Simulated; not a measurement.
The multiplicity was assumed; other spin states weren't computed.

V@Si12 (charge 0, multiplicity 2)

All values below come from PBE0-D3(BJ)/def2-TZVP // r2SCAN-D4/def2-SVP.

```yaml
highest_occupied_spin_orbital: -6.45 eV
dipole_moment: 0.00 D
charge on the central atom (Mulliken): 0.21 e
total_energy: -4416.5164 Ha
cost: around 40 core-minutes (rough)
```

Bonds (Å): V1–Si2 2.621, V1–Si3 2.701, V1–Si4 2.585, V1–Si5 2.594, V1–Si6 2.668, V1–Si7 2.660, V1–Si8 2.595, V1–Si9 2.666, V1–Si10 2.661, V1–Si11 2.621, V1–Si12 2.700, V1–Si13 2.586, Si2–Si3 2.341, Si2–Si7 2.356, Si2–Si8 2.373, Si3–Si4 2.331, Si3–Si9 2.438, Si4–Si5 2.402, Si4–Si10 2.382, Si5–Si6 2.338, Si5–Si11 2.373, Si6–Si7 2.336, Si6–Si12 2.438, Si7–Si13 2.382, Si8–Si9 2.338, Si8–Si13 2.401, Si9–Si10 2.336, Si10–Si11 2.356, Si11–Si12 2.341, Si12–Si13 2.331. Bond angles (°): Si2–V1–Si3 52.2, Si2–V1–Si4 100.0, Si2–V1–Si5 125.9, Si2–V1–Si6 100.5, Si2–V1–Si7 53.0, Si2–V1–Si8 54.1, Si2–V1–Si9 79.5, Si2–V1–Si10 127.0, Si2–V1–Si11 180.0, Si2–V1–Si12 127.8, Si2–V1–Si13 80.0, Si3–V1–Si4 52.3, Si3–V1–Si5 102.2, Si3–V1–Si6 126.0, Si3–V1–Si7 100.3, Si3–V1–Si8 77.8, Si3–V1–Si9 54.0, Si3–V1–Si10 79.7, Si3–V1–Si11 127.8, Si3–V1–Si12 180.0, Si3–V1–Si13 127.7, Si4–V1–Si5 55.3, Si4–V1–Si6 103.0, Si4–V1–Si7 126.0, Si4–V1–Si8 124.8, Si4–V1–Si9 77.1, Si4–V1–Si10 54.0, Si4–V1–Si11 80.0, Si4–V1–Si12 127.7, Si4–V1–Si13 180.0, Si5–V1–Si6 52.7, Si5–V1–Si7 99.9, Si5–V1–Si8 180.0, Si5–V1–Si9 127.3, Si5–V1–Si10 80.1, Si5–V1–Si11 54.1, Si5–V1–Si12 77.8, Si5–V1–Si13 124.8, Si6–V1–Si7 52.0, Si6–V1–Si8 127.2, Si6–V1–Si9 180.0, Si6–V1–Si10 128.0, Si6–V1–Si11 79.5, Si6–V1–Si12 54.0, Si6–V1–Si13 77.1, Si7–V1–Si8 80.0, Si7–V1–Si9 128.0, Si7–V1–Si10 180.0, Si7–V1–Si11 127.0, Si7–V1–Si12 79.7, Si7–V1–Si13 54.0, Si8–V1–Si9 52.8, Si8–V1–Si10 100.0, Si8–V1–Si11 125.9, Si8–V1–Si12 102.1, Si8–V1–Si13 55.2, Si9–V1–Si10 52.0, Si9–V1–Si11 100.5, Si9–V1–Si12 126.0, Si9–V1–Si13 102.9, Si10–V1–Si11 53.0, Si10–V1–Si12 100.3, Si10–V1–Si13 126.0, Si11–V1–Si12 52.2, Si11–V1–Si13 100.0, Si12–V1–Si13 52.3, V1–Si2–Si3 65.7, V1–Si2–Si7 64.4, V1–Si2–Si8 62.4, Si3–Si2–Si7 122.4, Si3–Si2–Si8 89.8, Si7–Si2–Si8 91.2, V1–Si3–Si2 62.1, V1–Si3–Si4 61.3, V1–Si3–Si9 62.2, Si2–Si3–Si4 117.2, Si2–Si3–Si9 90.1, Si4–Si3–Si9 86.6, V1–Si4–Si3 66.4, V1–Si4–Si5 62.6, V1–Si4–Si10 64.6, Si3–Si4–Si5 121.1, Si3–Si4–Si10 93.6, Si5–Si4–Si10 89.9, V1–Si5–Si4 62.2, V1–Si5–Si6 65.2, V1–Si5–Si11 63.5, Si4–Si5–Si6 120.2, Si4–Si5–Si11 89.0, Si6–Si5–Si11 91.8, V1–Si6–Si5 62.0, V1–Si6–Si7 63.8, V1–Si6–Si12 63.7, Si5–Si6–Si7 118.8, Si5–Si6–Si12 88.3, Si7–Si6–Si12 92.0, V1–Si7–Si2 62.7, V1–Si7–Si6 64.2, V1–Si7–Si13 61.4, Si2–Si7–Si6 120.1, Si2–Si7–Si13 89.8, Si6–Si7–Si13 87.9, V1–Si8–Si2 63.5, V1–Si8–Si9 65.2, V1–Si8–Si13 62.2, Si2–Si8–Si9 91.7, Si2–Si8–Si13 89.0, Si9–Si8–Si13 120.2, V1–Si9–Si3 63.7, V1–Si9–Si8 62.1, V1–Si9–Si10 63.9, Si3–Si9–Si8 88.3, Si3–Si9–Si10 92.0, Si8–Si9–Si10 118.9, V1–Si10–Si4 61.4, V1–Si10–Si9 64.1, V1–Si10–Si11 62.6, Si4–Si10–Si9 87.8, Si4–Si10–Si11 89.9, Si9–Si10–Si11 120.0, V1–Si11–Si5 62.4, V1–Si11–Si10 64.4, V1–Si11–Si12 65.6, Si5–Si11–Si10 91.2, Si5–Si11–Si12 89.8, Si10–Si11–Si12 122.4, V1–Si12–Si6 62.3, V1–Si12–Si11 62.2, V1–Si12–Si13 61.4, Si6–Si12–Si11 90.1, Si6–Si12–Si13 86.7, Si11–Si12–Si13 117.3, V1–Si13–Si7 64.6, V1–Si13–Si8 62.6, V1–Si13–Si12 66.4, Si7–Si13–Si8 89.9, Si7–Si13–Si12 93.5, Si8–Si13–Si12 121.1.
Charge 0, spin multiplicity 2.
